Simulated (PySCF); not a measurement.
Isomers of C2H5B. Gas-phase values, no solvent. One relaxed conformer stands for each flexible species; it need not be the lowest. Strings in code marks are SMILES.

The HOMO from two functionals at the same geometries (PBE0-D4/def2-TZVP), both in PySCF: PBE-D3(BJ)/def2-TZVP and PBE0-D4/def2-TZVP. 

| species | PBE0-D4/def2-TZVP (eV) |
|---|---|
| `B1CC1` | -7.39 |
| `B=CC` | -6.27 |
| `C(=C)B` | -8.51 |

Q: What does PBE-D3(BJ)/def2-TZVP give for each?

A: 
- `B1CC1`: -6.11
- `B=CC`: -5.20
- `C(=C)B`: -7.49
Over these rows, drawn at random from the members with no instability flagged (it was tested for open shells, ions and some series alone), PBE minus PBE0-D4: mean +1.12 eV, from +1.02 eV to +1.28 eV.
